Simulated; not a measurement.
Values are calculated unless marked as measured or tabulated.
Ionisation of the berkelium ion Bk+, [Rn] 5f9 7s1, to [Rn] 5f9 as the strength of local exchange is varied. Code: a radial shooting solver on a logarithmic mesh with Libxc functionals. Model: Dirac Kohn-Sham, Slater X-alpha exchange (alpha = 2/3 is LDA exchange), no correlation, spin-unpolarised, spherical densities, finite nucleus; open shells are shared between the two j in proportion to 2j + 1; Fermi nuclear charge, rms radius 5.82 fm (estimated from 0.836 A^(1/3) + 0.57 fm).

[
 {"alpha": "0.667", "E(Bk+) (hartree)": "-32172.9721", "exchange (hartree)": "-502.4773", "IE (eV)": "11.512", "-e of the level emptied (eV)": "8.622 (7s1/2)", "<r> of it (bohr)": "3.661"},
 {"alpha": "0.707", "E(Bk+) (hartree)": "-32203.1206", "exchange (hartree)": "-533.1380", "IE (eV)": "11.725", "-e of the level emptied (eV)": "8.834 (7s1/2)", "<r> of it (bohr)": "3.630"},
 {"alpha": "0.749", "E(Bk+) (hartree)": "-32234.8086", "exchange (hartree)": "-565.3953", "IE (eV)": "11.952", "-e of the level emptied (eV)": "9.061 (7s1/2)", "<r> of it (bohr)": "3.597"},
 {"alpha": "1.002", "E(Bk+) (hartree)": "-32426.3842", "exchange (hartree)": "-761.0794", "IE (eV)": "13.382", "-e of the level emptied (eV)": "10.508 (7s1/2)", "<r> of it (bohr)": "3.410"},
 {"alpha": "1.043", "E(Bk+) (hartree)": "-32457.5417", "exchange (hartree)": "-793.0122", "IE (eV)": "13.623", "-e of the level emptied (eV)": "10.754 (7s1/2)", "<r> of it (bohr)": "3.382"}
]

NIST Atomic Spectra Database: 11.9 +/- 0.4 eV (semi-empirical). The Delta-SCF value meets it near alpha = 0.74. Spin polarisation and multiplet splitting are left out, so open shells lie too high by an amount that depends on their filling. Sharing an open shell by 2j + 1 raises it above the true ground level by a part of the spin-orbit splitting, which enters the differences from NIST.

Beside tabulated values, note that spin-unpolarised runs miss the spin-polarisation part of the exchange energy of open shells.

Timing: 10 timed runs behind this took 0.24 to 0.27 s of wall time each (median 0.26 s), on one thread (processor not recorded).
